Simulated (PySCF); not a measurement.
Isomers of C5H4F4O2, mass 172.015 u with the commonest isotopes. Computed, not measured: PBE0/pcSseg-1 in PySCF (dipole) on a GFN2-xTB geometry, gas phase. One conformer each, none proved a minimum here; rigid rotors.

Problem. Order these by rotational constant B, largest first.
A. `[F:1]/[CH:2]=[CH:3]\[O:4]/[CH:5]=[C:6](/[F:7])[O:8][CH:9]([F:10])[F:11]` with C2–C3–O4–C5 -5°, C3–O4–C5–C6 170°, C5–C6–O8–C9 134°, C6–O8–C9–F10 -77°
B. `[F:1][C@@H:2]1[CH:3]=[C:4]([O:5][C:6]([F:7])([F:8])[F:9])[O:10][CH2:11]1` with C3–C4–O5–C6 175°
C. `[F:1]/[CH:2]=[CH:3]/[O:4]/[CH:5]=[C:6](\[F:7])[O:8][CH:9]([F:10])[F:11]` with C2–C3–O4–C5 178°, C3–O4–C5–C6 178°, C5–C6–O8–C9 -128°, C6–O8–C9–F10 -166°
D. `[F:1][C@H:2]1[CH:3]=[C:4]([O:5][C:6]([F:7])([F:8])[F:9])[CH2:10][O:11]1` with C3–C4–O5–C6 2°, F1–C2–C3–C4 105°, C3–C4–C10–O11 8°, C4–C10–O11–C2 -16°, F1–C2–O11–C10 -99°
E. `[O:1]=[C:2]1[CH2:3][O:4][C@@H:5]1[C@@H:6]([F:7])[C:8]([F:9])([F:10])[F:11]` with O4–C5–C6–F7 149°

Solution. E (917.3 MHz), D (620.7 MHz), B (598.2 MHz), A (457.8 MHz), C (333.3 MHz).

Problem. Order these by rotational constant C, smallest first.
A. `[F:1]/[CH:2]=[CH:3]\[O:4]/[CH:5]=[C:6](/[F:7])[O:8][CH:9]([F:10])[F:11]` with C2–C3–O4–C5 -5°, C3–O4–C5–C6 170°, C5–C6–O8–C9 134°, C6–O8–C9–F10 -77°
B. `[F:1]/[CH:2]=[CH:3]/[O:4]/[CH:5]=[C:6](\[F:7])[O:8][CH:9]([F:10])[F:11]` with C2–C3–O4–C5 178°, C3–O4–C5–C6 178°, C5–C6–O8–C9 -128°, C6–O8–C9–F10 -166°
C. `[O:1]=[C:2]1[CH2:3][O:4][C@@H:5]1[C@@H:6]([F:7])[C:8]([F:9])([F:10])[F:11]` with O4–C5–C6–F7 149°
D. `[F:1][C@H:2]1[CH:3]=[C:4]([O:5][C:6]([F:7])([F:8])[F:9])[CH2:10][O:11]1` with C3–C4–O5–C6 2°, F1–C2–C3–C4 105°, C3–C4–C10–O11 8°, C4–C10–O11–C2 -16°, F1–C2–O11–C10 -99°

Solution. B (321.2 MHz), A (414.9 MHz), D (570.0 MHz), C (865.9 MHz).

Problem. Order these by dipole moment, smallest first.
A. `[F:1][C@H:2]1[CH:3]=[C:4]([O:5][C:6]([F:7])([F:8])[F:9])[CH2:10][O:11]1` with C3–C4–O5–C6 2°, F1–C2–C3–C4 105°, C3–C4–C10–O11 8°, C4–C10–O11–C2 -16°, F1–C2–O11–C10 -99°
B. `[F:1][C@@H:2]1[CH:3]=[C:4]([O:5][C:6]([F:7])([F:8])[F:9])[O:10][CH2:11]1` with C3–C4–O5–C6 175°
C. `[O:1]=[C:2]1[CH2:3][O:4][C@@H:5]1[C@@H:6]([F:7])[C:8]([F:9])([F:10])[F:11]` with O4–C5–C6–F7 149°
D. `[F:1]/[CH:2]=[CH:3]/[O:4]/[CH:5]=[C:6](\[F:7])[O:8][CH:9]([F:10])[F:11]` with C2–C3–O4–C5 178°, C3–O4–C5–C6 178°, C5–C6–O8–C9 -128°, C6–O8–C9–F10 -166°
E. `[F:1]/[CH:2]=[CH:3]\[O:4]/[CH:5]=[C:6](/[F:7])[O:8][CH:9]([F:10])[F:11]` with C2–C3–O4–C5 -5°, C3–O4–C5–C6 170°, C5–C6–O8–C9 134°, C6–O8–C9–F10 -77°

Solution. D (0.40 D), A (1.37 D), E (1.86 D), B (2.33 D), C (2.68 D).

```json
{"SMILES": "F/C=C\\O/C=C(/F)OC(F)F", "point group": "C1", "Ia (u·Å²)": "203.15", "Ib (u·Å²)": "1103.91", "Ic (u·Å²)": "1218.08", "κ": "-0.96", "μa (D)": "1.83", "μb (D)": "0.03", "μc (D)": "0.31"}
{"SMILES": "F[C@H]1C=C(OC(F)(F)F)CO1", "point group": "C1", "Ia (u·Å²)": "195.98", "Ib (u·Å²)": "814.16", "Ic (u·Å²)": "886.61", "κ": "-0.95", "μa (D)": "0.48", "μb (D)": "0.94", "μc (D)": "0.87"}
{"SMILES": "O=C1CO[C@@H]1[C@@H](F)C(F)(F)F", "point group": "C1", "Ia (u·Å²)": "300.61", "Ib (u·Å²)": "550.96", "Ic (u·Å²)": "583.62", "κ": "-0.87", "μa (D)": "1.83", "μb (D)": "1.16", "μc (D)": "1.57"}
{"SMILES": "F[C@@H]1C=C(OC(F)(F)F)OC1", "point group": "C1", "Ia (u·Å²)": "168.25", "Ib (u·Å²)": "844.90", "Ic (u·Å²)": "890.79", "κ": "-0.97", "μa (D)": "1.61", "μb (D)": "0.67", "μc (D)": "1.55"}
{"SMILES": "F/C=C/O/C=C(\\F)OC(F)F", "point group": "C1", "Ia (u·Å²)": "138.28", "Ib (u·Å²)": "1516.42", "Ic (u·Å²)": "1573.17", "κ": "-0.99", "μa (D)": "0.27", "μb (D)": "0.25", "μc (D)": "0.13"}
```

Cost: 5 timed runs behind this (PBE0/pcSseg-1 NMR shielding; inputs of 15 atoms) took 34 to 70 s of wall time each (median 66 s), on one thread of Arm Neoverse N1 (where recorded). Some hosts were shared with other jobs, which can slow a run.
